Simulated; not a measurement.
The same ligand exchange along the group Ti, Zr, Hf.

Computed with an electronic-structure code on PBE0-D4/def2-TZVP structures; ΔE is electronic, products minus reactants. CCSD(T)/CBS is the MP2 limit (def2-TZVPP, def2-QZVPP) plus CCSD(T) − MP2 in def2-TZVPP, frozen cores. This one scheme is used for every species. DFT in def2-TZVPP. def2 core potentials past Kr. For Hf, Ti, Zr outer-core shells are correlated without core-valence functions, which leaves a few kJ/mol of doubt a bond. Scalar relativity is left out up to krypton. One conformer a species, not always the lowest.

| reaction | LDA (SPW92) (kJ/mol) | B2PLYP (kJ/mol) | ωB97X-V (kJ/mol) | ωB97M-V (kJ/mol) | CCSD(T)/CBS(def2) (kJ/mol) |
| --- | --- | --- | --- | --- | --- |
| `C#[C][Ti]([F])([F])[F]` + H₂S → `[F][Ti]([F])([F])[SH]` + `C#C` | -72 | -66 | -62 | -63 | -63 |
| `C#[C][Zr]([F])([F])[F]` + H₂S → `[F][Zr]([F])([F])[SH]` + `C#C` | -68 | -59 | -60 | -60 | -61 |
| `C#[C][Hf]([F])([F])[F]` + H₂S → `[F][Hf]([F])([F])[SH]` + `C#C` | -63 | -55 | -57 | -56 | -56 |

Largest T1 diagnostic: 0.025, for `[F][Ti]([F])([F])[SH]`.

Wall-clock times of runs on species here (3 to 7 atoms): PBE0-D4/def2-TZVPP single point (8 runs), 0.25 to 17 s each; CCSD(T)/def2-TZVPP single point (8 runs), 0.3 s to 3.8 min each. They ran on 2 to 4 threads of various Arm Neoverse and Intel Xeon processors (where recorded). Some hosts were shared with other jobs. The program was a development build.
